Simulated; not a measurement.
Db+, configuration [Rn] 5f14 6d2 7s2.

All-electron calculation, scalar-relativistic Kohn-Sham, HCTH/407, spin-polarised, spherical densities, finite nucleus; open shells are filled with parallel spins first (spin-orbit coupling, left out, can overturn this in heavy ions); Fermi nuclear charge, rms radius 5.96 fm (estimated from 0.836 A^(1/3) + 0.57 fm). Program: a radial shooting solver on a logarithmic mesh with Libxc functionals.

Energy parts (eV):
| part | energy |
|---|---|
| total | -1073938.39 |
| kinetic | 1351254.86 |
| electron-nucleus | -2798462.21 |
| Hartree | 390201.93 |
| exchange-correlation | -16932.98 |

Orbitals (lengths in bohr, moments of r in powers of bohr; <r^-3> diverges for s and p1/2):
[
 {"orbital": "1s up", "occ.": "1", "eigenvalue (eV)": "-161591.5", "<r^4>": "9.328e-08", "<r^-3>": "-"},
 {"orbital": "1s down", "occ.": "1", "eigenvalue (eV)": "-161591.5", "<r^4>": "9.328e-08", "<r^-3>": "-"},
 {"orbital": "2s up", "occ.": "1", "eigenvalue (eV)": "-31918.38", "<r^4>": "0.00001186", "<r^-3>": "-"},
 {"orbital": "2s down", "occ.": "1", "eigenvalue (eV)": "-31918.34", "<r^4>": "0.00001186", "<r^-3>": "-"},
 {"orbital": "2p up", "occ.": "3", "eigenvalue (eV)": "-25031.86", "<r^4>": "0.00001275", "<r^-3>": "85340"},
 {"orbital": "2p down", "occ.": "3", "eigenvalue (eV)": "-25031.82", "<r^4>": "0.00001275", "<r^-3>": "85340"},
 {"orbital": "3s up", "occ.": "1", "eigenvalue (eV)": "-8400.772", "<r^4>": "0.0004179", "<r^-3>": "-"},
 {"orbital": "3s down", "occ.": "1", "eigenvalue (eV)": "-8400.762", "<r^4>": "0.0004179", "<r^-3>": "-"},
 {"orbital": "3p up", "occ.": "3", "eigenvalue (eV)": "-6542.616", "<r^4>": "0.0005649", "<r^-3>": "21850"},
 {"orbital": "3p down", "occ.": "3", "eigenvalue (eV)": "-6542.606", "<r^4>": "0.0005649", "<r^-3>": "21850"},
 {"orbital": "3d up", "occ.": "5", "eigenvalue (eV)": "-5253.670", "<r^4>": "0.0004467", "<r^-3>": "2106"},
 {"orbital": "3d down", "occ.": "5", "eigenvalue (eV)": "-5253.646", "<r^4>": "0.0004467", "<r^-3>": "2106"},
 {"orbital": "4s up", "occ.": "1", "eigenvalue (eV)": "-2311.443", "<r^4>": "0.007934", "<r^-3>": "-"},
 {"orbital": "4s down", "occ.": "1", "eigenvalue (eV)": "-2311.415", "<r^4>": "0.007933", "<r^-3>": "-"},
 {"orbital": "4p up", "occ.": "3", "eigenvalue (eV)": "-1707.702", "<r^4>": "0.01201", "<r^-3>": "6157"},
 {"orbital": "4p down", "occ.": "3", "eigenvalue (eV)": "-1707.675", "<r^4>": "0.01201", "<r^-3>": "6157"},
 {"orbital": "4d up", "occ.": "5", "eigenvalue (eV)": "-1216.254", "<r^4>": "0.01463", "<r^-3>": "554.3"},
 {"orbital": "4d down", "occ.": "5", "eigenvalue (eV)": "-1216.222", "<r^4>": "0.01463", "<r^-3>": "554.3"},
 {"orbital": "4f up", "occ.": "7", "eigenvalue (eV)": "-735.3098", "<r^4>": "0.01403", "<r^-3>": "129.4"},
 {"orbital": "4f down", "occ.": "7", "eigenvalue (eV)": "-735.2807", "<r^4>": "0.01403", "<r^-3>": "129.4"},
 {"orbital": "5s up", "occ.": "1", "eigenvalue (eV)": "-561.4679", "<r^4>": "0.1223", "<r^-3>": "-"},
 {"orbital": "5s down", "occ.": "1", "eigenvalue (eV)": "-561.4005", "<r^4>": "0.1223", "<r^-3>": "-"},
 {"orbital": "5p up", "occ.": "3", "eigenvalue (eV)": "-364.4586", "<r^4>": "0.2143", "<r^-3>": "1663"},
 {"orbital": "5p down", "occ.": "3", "eigenvalue (eV)": "-364.4103", "<r^4>": "0.2143", "<r^-3>": "1663"},
 {"orbital": "5d up", "occ.": "5", "eigenvalue (eV)": "-191.5638", "<r^4>": "0.3944", "<r^-3>": "128.0"},
 {"orbital": "5d down", "occ.": "5", "eigenvalue (eV)": "-191.5256", "<r^4>": "0.3937", "<r^-3>": "128.0"},
 {"orbital": "5f up", "occ.": "7", "eigenvalue (eV)": "-33.4748", "<r^4>": "1.752", "<r^-3>": "18.20"},
 {"orbital": "5f down", "occ.": "7", "eigenvalue (eV)": "-33.2624", "<r^4>": "1.674", "<r^-3>": "18.34"},
 {"orbital": "6s up", "occ.": "1", "eigenvalue (eV)": "-93.5667", "<r^4>": "2.695", "<r^-3>": "-"},
 {"orbital": "6s down", "occ.": "1", "eigenvalue (eV)": "-93.1576", "<r^4>": "2.642", "<r^-3>": "-"},
 {"orbital": "6p up", "occ.": "3", "eigenvalue (eV)": "-46.5359", "<r^4>": "7.417", "<r^-3>": "267.7"},
 {"orbital": "6p down", "occ.": "3", "eigenvalue (eV)": "-45.5459", "<r^4>": "7.147", "<r^-3>": "274.6"},
 {"orbital": "6d up", "occ.": "2", "eigenvalue (eV)": "-11.4703", "<r^4>": "61.25", "<r^-3>": "9.044"},
 {"orbital": "6d down", "occ.": "0", "eigenvalue (eV)": "-9.8739", "<r^4>": "75.81", "<r^-3>": "8.974"},
 {"orbital": "7s up", "occ.": "1", "eigenvalue (eV)": "-13.9824", "<r^4>": "125.2", "<r^-3>": "-"},
 {"orbital": "7s down", "occ.": "1", "eigenvalue (eV)": "-12.5591", "<r^4>": "154.1", "<r^-3>": "-"}
]

The highest occupied level is 6d up at -11.470 eV. The density falls to 0.001 e/bohr^3 at r = 4.51 bohr. Spin moment in Bohr magnetons: 2. Summed over all electrons, <r^2> = 71.55 bohr^2, which gives a Langevin (diamagnetic) susceptibility term of -56.7 x 10^-6 cm^3/mol. The electron density at the nucleus is 2.135e+07 e/bohr^3 (large components only).

Timing: the calculation behind this took 0.5 s on one thread (processor not recorded).
